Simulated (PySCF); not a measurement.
## Checking a proposed structure

A compound C$_{6}$H$_{9}$FOSi gives the data below (simulated from a calculation) and was assigned the structure `C[SiH](C)c1occc1F`.

13C{1H} NMR (computed): δ 82.0 (C), 80.1 (CH), 71.8 (CH), 65.2 (CH2), 64.2 (CH2), 9.8 (CH).

1H NMR (300 MHz, computed): δ 4.19 (m, 1H), 4.08 (m, 1H), 3.98 (m, 1H), 3.97 (m, 1H), 3.93 (m, 1H), 3.01 (m, 1H), 2.84 (m, 1H), 2.53 (d, 1H), 1.51 (m, 1H).

A single conformation, non-relativistic, no solvent model. Geometry from PBE0-D3(BJ)/def2-SVP; shieldings: GIAO HF/pcSseg-1; PySCF 2.14.0 with density-fitted response routines.

δ = σ(ref) − σ, references computed at the same level: 1H and 13C vs TMS.

**Question.** Compare with the shifts computed for the proposed structure, pairing carbons in order of shift.

**Answer.** Mapped SMILES: `[CH3:1][SiH:2]([CH3:3])[c:4]1[o:5][cH:6][cH:7][c:8]1[F:9]`. Each H is labelled by its parent atom.

```
atom  computed for proposal  given list  difference
  C8                  171.7        82.0       +89.7
  C6                  156.5        80.1       +76.4
  C4                  144.0        71.8       +72.2
  C7                  106.6        65.2       +41.4
  C1                   -3.2        64.2       -67.4
  C3                   -3.2         9.8       -13.0
```

The rms difference is 65.2 ppm and the largest +89.7 ppm at C8 (aromatic carbon bearing fluorine). The proposal also would give 5 carbon signals, not 6. The carbon types in order of shift don't match either: C, CH, C, CH, CH3, CH3 for the proposal against C, CH, CH, CH2, CH2, CH in the data. The proposal doesn't fit.

**Question.** Which isomer fits?

**Answer.** `C#C[C@@H]1COC[C@H](F)[SiH2]1`.

1. Carbon types of the structure: 1 × C, 3 × CH, 2 × CH2, leaving 2 H on heteroatoms.
2. δC 82.0: alkyne carbon; the triple bond shields along its axis, which puts it between sp3 and sp2 carbons.
3. δC 80.1: terminal alkyne carbon; the triple bond shields along its axis, which puts it between sp3 and sp2 carbons.
4. δC 71.8: sp3 CH bonded to F and Si; deshielded by the electronegative neighbour.
5. δC 65.2, 64.2: sp3 CH2 bonded to O; the inductive effect lowers its shielding.

The data come from this structure; uniqueness wasn't tested.

Splittings by 19F in the carbon and heteronuclear signals aren't shown, as no couplings were computed. Shifts are as computed. Against solution values, carbons near 30 ppm lie about -0 ppm off and those near 130 ppm about +7 ppm. Of 1309 compounds with measured shifts, 239 miss one by over three times the rms of a fit or turn the order of signals round; such compounds aren't used in these exercises. Multiplicities follow the n + 1 count of equivalent neighbours, as no J values were calculated; m marks all less simple cases, F and P coupling included.

Timing: of two timed runs behind this (HF/pcSseg-1 NMR shielding; inputs of 18 atoms), the shorter took 18 s of wall time and the longer 35 s, on one thread of Arm Neoverse N1 or Arm Neoverse V1. The hosts were shared with other jobs, which can slow a run.
